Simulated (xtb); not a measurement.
xtb was given this input:
```
$ xtb mol.xyz --gfn 1 --uhf 1 --etemp 5000 --json

# file mol.xyz
15

C     -2.77485450    -0.31397233    -0.09795376
C     -1.29792260    -0.13873099    -0.03622907
C     -0.45540720    -1.26271643     0.02356923
C      0.90039985    -1.13281791     0.06596932
C      1.53805169     0.17123047     0.05117137
O      2.76698655     0.30614444     0.08995023
C      0.63546333     1.30580553    -0.01312065
C     -0.71777593     1.13931539    -0.05441069
H     -3.10307357    -1.07229238     0.61135704
H     -3.06467633    -0.65514815    -1.09371576
H     -3.29368044     0.61901725     0.10676058
H     -0.90589933    -2.24607811     0.03647089
H      1.54792454    -1.99548828     0.11300103
H      1.08227016     2.28858041    -0.02585172
H     -1.36648507     2.00357152    -0.10159847
```

Problem. What does this run give for the Mulliken partial charges in atom order, dipole moment?

Solution. 
```json
{
  "partial_charges_in_atom_order": "C1 -0.09, C2 0.02, C3 -0.03, C4 -0.05, C5 0.36, O6 -0.49, C7 -0.05, C8 -0.03, H9 0.05, H10 0.05, H11 0.04, H12 0.04, H13 0.06, H14 0.06, H15 0.04",
  "dipole_moment": "5.73 D"
}
```
